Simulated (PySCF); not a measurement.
CN, charge +1, singlet, at a GFN2-xTB geometry (a state made from the parent by changing its charge), with bond 1-2 at 1.4 times its length.

PySCF was given this input:
```python
from pyscf import gto, scf, mcscf, mp
import numpy

mol = gto.Mole()
mol.atom = '''
    C     0.00000000    0.00000000   -1.03416360
    N     0.00000000    0.00000000    0.50860505
'''
mol.basis = 'def2-svp'
mol.charge = 1
mol.verbose = 4
mol.build()

mf = scf.RHF(mol)
mf.kernel()
mc = mcscf.CASSCF(mf, 2, 2)
mc.fix_spin_(ss=0.0)
noons, natorbs = mcscf.addons.make_natural_orbitals(mp.MP2(mf).run())
mc.kernel(natorbs)
occ = numpy.linalg.eigvalsh(mc.fcisolver.make_rdm1(mc.ci, mc.ncas, mc.nelecas))[::-1]
ss = mc.fcisolver.spin_square(mc.ci, mc.ncas, mc.nelecas)[0]
print('natural occupations', occ.round(4), ' <S^2>', round(ss, 4))
```

### Question
Estimate the natural occupations of the active orbitals that CASSCF(2,2)/def2-SVP returns for this input.

### Answer
1.70, 0.30

### Question
Estimate the SCF-reference HOMO energy that CASSCF(2,2)/def2-SVP returns for this input.

### Answer
-22.24 eV
